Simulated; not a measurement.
Input (RPA@PBE/cc-pVTZ):

Input:
```yaml
crystal:
  periodic: [false, false, false]
  atoms:
    - {symbol: C, position_ang: [-1.86884430, 0.03601562, 0.33033125]}
    - {symbol: C, position_ang: [-0.69569874, 0.36985567, -0.58504411]}
    - {symbol: C, position_ang: [0.70566719, -0.06624975, -0.03822187]}
    - {symbol: O, position_ang: [0.78982730, -0.22184777, 1.20217390]}
    - {symbol: O, position_ang: [1.59819167, -0.18371631, -0.90784672]}
    - {symbol: H, position_ang: [-1.67177969, 0.41628899, 1.33309649]}
    - {symbol: H, position_ang: [-1.99435528, -1.04646443, 0.42292076]}
    - {symbol: H, position_ang: [-2.81461701, 0.45552195, -0.03589012]}
    - {symbol: H, position_ang: [-0.82552816, -0.07338051, -1.57635167]}
    - {symbol: H, position_ang: [-0.64461641, 1.45481739, -0.74078449]}
basis:
  gaussian:
    orbitals: cc-pVTZ
hamiltonian:
  xc: pbe
total_charge: -1
magnetization: {spin_polarized: false}
correlation: {method: rpa, electrons: outside_noble_gas}
```

End of the output:

```
integrals: 0.43 GiB planned
1276 factors; integrals over basis functions are off by at most 1.1e-3 eV
mean field: 1.33 GiB planned
mean field evaluation 1: about -7275.1884 eV, gradient 5.9e1 eV
mean field evaluation 2: about -7275.1831 eV, gradient 5.9e1 eV
mean field evaluation 4: about -7281.8514 eV, gradient 1.6e1 eV
mean field evaluation 8: about -7282.2828 eV, gradient 2.9e-1 eV
mean field evaluation 16: about -7282.2822 eV, gradient 1.2e-4 eV
mean field -7282.28219604 eV, -267.6189345962 hartree, gradient 2.4e-6 eV, S^2 0.000000; 1 other end points of the search recorded, 0 dependent functions left out
5 core orbitals not correlated
reference -7246.61574658 eV, -266.3082167543 hartree; 15, 15 occupied and 200, 200 virtual orbitals, 1276 factors
Total energy: -7288.75297879 eV, -267.8567314763 hartree
```

It need not be the lowest isomer of its formula. Whether it binds its extra electron was not tested at this geometry.
